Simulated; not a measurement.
Consider the substitution at a C–S bond: `C=C(O)SCF` + `[NH2][SnH3]` → `FC[NH][SnH3]` + `C=C(O)S`.

Isolated molecules relaxed with PBE0-D4/def2-TZVP; ΔE leaves out vibrations. CCSD(T)/CBS is the MP2 limit (def2-TZVPP, def2-QZVPP) plus CCSD(T) − MP2 in def2-TZVPP, frozen cores. DFT in def2-TZVPP. B3LYP here is the variant with VWN-RPA as its local correlation; programs differ in this. Elements past krypton have def2 core potentials. For Sn outer-core shells are correlated without core-valence functions, which leaves a few kJ/mol of doubt a bond. Each species was taken in one conformer, which may not be the lowest.

```
             level  ΔE (kcal/mol)  difference from CCSD(T)/CBS
            PBE-D4            0.0                          0.7
         r2SCAN-D4            0.0                          0.7
           PBE0-D4           -0.6                          0.1
           ωB97M-V           -0.7                          0.0
            B2PLYP           -1.0                         -0.3
               PBE           -0.3                          0.4
            r2SCAN            0.0                          0.7
             B3LYP           -1.4                         -0.7
SCS-MP2/def2-TZVPP           -1.2                         -0.5
   CCSD/def2-TZVPP           -1.9                         -1.2
CCSD(T)/def2-TZVPP           -1.3                         -0.6
     HF/def2-QZVPP           -3.3                         -2.6
    MP2/def2-QZVPP           -0.3                          0.4
SCS-MP2/def2-QZVPP           -0.9                         -0.2
     MP2/CBS(def2)            0.0                          0.7
    CCSD/CBS(def2)           -1.3                         -0.6
       CCSD(T)/CBS           -0.7                            0
```

Largest T1 diagnostic among the species: 0.013.

In def2-TZVPP, CCSD(T) changes the Hartree–Fock value by +1.9 kcal/mol (the triples alone add +0.6 kcal/mol) and MP2 changes it by +2.6 kcal/mol.

CCSD(T)/CBS has its own doubt, a few kJ/mol and more with outer-core shells, so smaller differences from it don't rank the levels.

Wall-clock times of runs on species here (7 to 11 atoms): PBE-D4/def2-TZVPP single point (4 runs), 1.8 to 2.7 s each on 2 to 4 threads; r2SCAN-D4/def2-TZVPP single point (4 runs), 2.9 to 5.5 s each on 2 to 4 threads; B97M-V/def2-TZVPP single point (2 runs), 7 to 9.5 s each on 2 threads; MP2/def2-QZVPP single point (4 runs), 9.5 to 19 s each on 2 to 4 threads; PBE0-D4/def2-TZVP relaxation (4 runs), 12 to 41 s each on 2 to 4 threads; CCSD(T)/def2-TZVPP single point (4 runs), 31 s to 2.6 min each on 2 to 4 threads. They ran on Arm Neoverse V1 or Intel Xeon Platinum 8488C (where recorded). Some hosts were shared, and the program was a development build.
